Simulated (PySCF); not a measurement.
**MP2, SCS-MP2 and SOS-MP2 from spin components**

System: C3H4ClF (SMILES C/C=C(\F)Cl), singlet, geometry from GFN2-xTB. Level: MP2/cc-pVDZ (PySCF). Sums are taken with unrounded values, so a last digit can differ.

Input for PySCF:
```python
from pyscf import gto, scf, mp

mol = gto.M(
    atom='''
C    -2.37130806   -0.36752349    0.03597479
C    -0.93221824   -0.68950247    0.26273411
C     0.06557179    0.11847253   -0.05039640
F    -0.12648298    1.32269719   -0.61032377
Cl    1.73379927   -0.22003539    0.19662401
H    -2.81883934   -1.11641530   -0.61566339
H    -2.48550712    0.61257885   -0.41740450
H    -2.90762499   -0.38702941    0.98346579
H    -0.69654221   -1.64148670    0.71003288
''',
    basis='cc-pvdz',
    verbose=4,
    max_memory=1800,
)

mf = scf.RHF(mol)
mf.kernel()

pt = mp.MP2(mf, frozen=9)
pt.kernel()
print('E(MP2) = %.10f' % pt.e_tot)
```

It gave an SCF energy of -674.854687 Eh, a same-spin correlation energy of -0.187676 Eh and an opposite-spin one of -0.539973 Eh.

**Question.** Work out the MP2, SCS-MP2 (6/5 and 1/3) and SOS-MP2 (1.3 and 0) correlation and total energies.

**Answer.** MP2: -0.539973 + (-0.187676) = -0.727649 Eh, total -675.582336 Eh, as the program printed. SCS-MP2: 1.2 × (-0.539973) + (-0.187676)/3 = -0.710526 Eh, total -675.565214 Eh. SOS-MP2: 1.3 × (-0.539973) = -0.701965 Eh, total -675.556652 Eh. Opposite spins carry 74 % of the MP2 correlation; same-spin pairs are already kept apart by exchange.
